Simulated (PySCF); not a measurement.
## Ionisation energy of Hs⁶²⁺ by level of theory

Hs⁶²⁺ [Kr] 4d10 (1S) → Hs⁶³⁺ [Kr] 4d9 (2D), as a difference of total energies. Calculation: PySCF 2.14, in an uncontracted even-tempered set (18 s from 10 bohr⁻², ratio 2.5; 14 p from 13 bohr⁻², ratio 2.5; 8 d from 13 bohr⁻², ratio 2.5; 4 f from 62 bohr⁻², ratio 2.7; 3 g from 93 bohr⁻², ratio 2.7); the spin-free X2C one-electron Hamiltonian (Gaussian nucleus). The calculations carry no spin-orbit coupling.

```
method  ionisation energy (eV)
   UHF                  4391.9
 B3LYP                  4391.7
  TPSS                  4390.9
```

Breit and QED terms and the two-electron picture change are absent.

The reference lies between the lowest fine-structure levels, while these numbers refer to the centres of the terms.

For comparison: 4339 ± 15 eV (theoretical estimate listed by NIST; NIST Atomic Spectra Database, ionization energies).
